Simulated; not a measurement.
Q: Coulomb parameter of the 5d shell of the mercury ion Hg3+ in the model configuration [Xe] 4f14 5d8 6s1, as a second difference U = [E(n + 1) + E(n - 1) - 2 E(n)] / (1)^2 with all orbitals relaxed. "Bare": the charge of the atom changes with n. "Screened": the 6s shell takes up the change at fixed total charge, which measures U(5d,5d) + U(6s,6s) - 2 U(5d,6s). Calculated with a radial shooting solver on a logarithmic mesh with Libxc functionals: Dirac Kohn-Sham, PBEsol, spin-unpolarised, spherical densities, point nucleus; open shells are shared between the two j in proportion to 2j + 1. Estimate both.

A: U(bare) = 14.442 eV, U(screened by 6s) = 1.472 eV.

Time and hardware: 5 timed runs behind this took 0.2 to 0.21 s of wall time each (median 0.21 s), on one thread (processor not recorded).
